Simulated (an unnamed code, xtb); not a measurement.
# C4H9BS2: which of two isomers lies lower

Structure X: `CB1SCCCS1`, a singlet. Structure Y: `CB1SC[C@H](C)S1`, a singlet. Both are isolated molecules in the gas phase, relaxed with PBE0-D3(BJ)/def2-SVP; the shapes shown needn't be the lowest conformers.

X (Å):

```xyz
16

C    -1.2745   -1.0871   -1.6650
C     2.3865    0.4664    0.1533
C     1.7933    1.8561    0.2863
C     0.4645    1.8972    1.0169
B    -0.2550   -0.2196   -0.8333
S     1.4775   -0.6699   -0.9485
S    -0.9363    1.1267    0.1364
H    -0.8199   -1.5158   -2.5710
H    -2.1705   -0.5182   -1.9565
H    -1.6155   -1.9324   -1.0426
H     2.4788   -0.0129    1.1409
H     3.3975    0.5225   -0.2753
H     1.6911    2.3194   -0.7088
H     2.5094    2.4755    0.8538
H     0.1522    2.9384    1.1825
H     0.5508    1.4229    2.0074
```

Y (Å):

```xyz
16

C    -0.4456    0.1720   -2.4112
C    -1.4213    0.4841    1.6736
C     0.0909    0.6119    1.7799
C     0.5703    2.0411    1.9674
B    -0.5201    0.3326   -0.8534
S    -1.9850    0.9466   -0.0028
S     0.8271   -0.1187    0.2549
H    -0.7263   -0.8626   -2.6748
H     0.5667    0.3433   -2.8057
H    -1.1481    0.8366   -2.9356
H    -1.9267    1.1351    2.4036
H    -1.7402   -0.5531    1.8559
H     0.4425   -0.0145    2.6154
H     1.6682    2.0901    1.9799
H     0.2060    2.6820    1.1503
H     0.1960    2.4487    2.9206
```

Problem. Which of the two would you expect CCSD(T)/def2-SVP + ΔMP2/def2-TZVPP electronic energies to favour?

Solution. Structure Y; the calculation gives E(Y) − E(X) = −16.1 kJ/mol.

How the difference moves with the method:

```csv
level,geometry,E(Y) − E(X) (kJ/mol),departure from the last row (kJ/mol),"job, with rough time for the two"
GFN2-xTB,GFN2-xTB,−17.0,−0.9,optimisation
HF/STO-3G,GFN2-xTB,−13.1,+3.0,"single point, 0.4 s"
r2SCAN-D4/def2-SVP,GFN2-xTB,−12.0,+4.1,"single point, 4.4 s"
PBE0-D3(BJ)/def2-SVP,PBE0-D3(BJ)/def2-SVP,−10.9,+5.2,"optimisation, 48 s"
HF/def2-SVP,PBE0-D3(BJ)/def2-SVP,−8.6,+7.5,part of the CCSD(T) run
MP2/def2-SVP,PBE0-D3(BJ)/def2-SVP,−20.2,−4.1,part of the CCSD(T) run
CCSD(T)/def2-SVP,PBE0-D3(BJ)/def2-SVP,−17.3,−1.2,single point
CCSD(T)/def2-SVP + ΔMP2/def2-TZVPP,PBE0-D3(BJ)/def2-SVP,−16.1,,"single point, 75 s"
```

As drawn, both hold the same kinds of bond in the same numbers. Structure X has 1 methyl group, Y 2. Structure X has a 6-membered ring, Y a 5-membered ring.

The levels shown agree on the order. The largest departure from CCSD(T)/def2-SVP + ΔMP2/def2-TZVPP is that of HF/def2-SVP, 7.5 kJ/mol. The last row adds to CCSD(T) the change of the MP2 difference between the two basis sets, here +1.2 kJ/mol.

With thermal terms from frequencies at re-optimised GFN2-xTB minima (ideal gas, soft modes damped towards free rotors, one conformer each, 298.15 K, 1 atm): on the last row, ΔE + ΔZPE = −17.5, ΔH = −16.9, ΔG = −17.6 kJ/mol.

The correlated steps freeze 15 core orbitals. Mirror images aren't counted in ΔG. Codes used: unnamed code, xtb 6.7.1; the last row on 4 threads of Arm Neoverse V2 on a shared host.
